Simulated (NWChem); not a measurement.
|  | SMILES | formula | geometry optimised at |
|---|---|---|---|
| A | C[NH][GeH3] | CH7GeN | PBE0/def2-SVP |
| B | C1=NB(C)C=N1 | C3H5BN2 | PBE0/def2-SVP |
| C | NB1N=CN=C1 | C2H4BN3 | B3LYP/6-31G* (spherical d) |
| D | F[Si](Cl)(F)CF | CH2ClF3Si | PBE0/def2-SVP |

### Question
Rank by dipole moment, lowest first, as NWChem gives it at BHandHLYP/6-31G*. Flexible species stand in one conformer each, which need not be the lowest.

### Answer
A (0.88 D), B (1.79 D), D (2.15 D), C (3.43 D)
